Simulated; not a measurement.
Reactions of CH7NSeSi (`NC([SiH3])[SeH]`).

Gas-phase electronic energies from the program, PBE0-D4/def2-TZVP geometries. CBS: MP2 limit from def2 TZ/QZ plus the TZ coupled-cluster correction, frozen cores. This one scheme is used for every species. For Ga, Se outer-core shells are correlated without core-valence functions, which leaves a few kJ/mol of doubt a bond. Scalar relativity is left out up to krypton. One conformer a species, not always the lowest.

```
                                                                reaction  HF/CBS(def2) (eV)
                     `NC([SiH3])[SeH]` + `NCN` → `NCN[SiH3]` + `NC[SeH]`              -0.80
`NC([SiH3])[SeH]` + `[BH2][AlH][OH]` → `[BH2][AlH][O][SiH3]` + `NC[SeH]`              -1.63
              `NC([SiH3])[SeH]` + `[SiH3]S` → `NC([SiH3])S[SiH3]` + H₂Se              -0.02
                               `NC([SiH3])[SeH]` + H₂ → `NC[SeH]` + SiH₄              -0.70
                   `NC([SiH3])[SeH]` + `OPO` → `OP(O)[SeH]` + `NC[SiH3]`              -0.75
                           `NC([SiH3])[SeH]` + H–F → `NC(F)[SeH]` + SiH₄               0.12
           `NC([SiH3])[SeH]` + acetic acid → `CC(=O)O[SiH3]` + `NC[SeH]`              -1.21
                   `NC([SiH3])[SeH]` + `BNC` → `BN(C)[SiH3]` + `NC[SeH]`              -0.65
`NC([SiH3])[SeH]` + `[Cl][GaH][Cl]` → `[Cl][Ga]([Cl])[SeH]` + `NC[SiH3]`              -1.64
```

Task: Give the CCSD(T)/CBS values in the same order. (Estimate.)

Result: Computed: -0.58, -1.23, -0.07, -0.33, -0.72, 0.49, -0.96, -0.49, -1.50 eV.

Largest T1 diagnostic: 0.015, for `CC(=O)O`.

Wall-clock times of runs on species here (2 to 14 atoms): PBE0-D4/def2-TZVP relaxation (22 runs), 0.15 to 93 s each on 2 to 4 threads, plus one NVIDIA H100 GPU for one of the runs; PBE0-D4/def2-TZVP vibrational analysis (19 runs), 0.15 s to 3.8 min each on 2 to 4 threads. They ran on various AMD EPYC, Arm Neoverse and Intel Xeon processors (where recorded). Some hosts and some GPUs were shared with other jobs. The program was a development build.
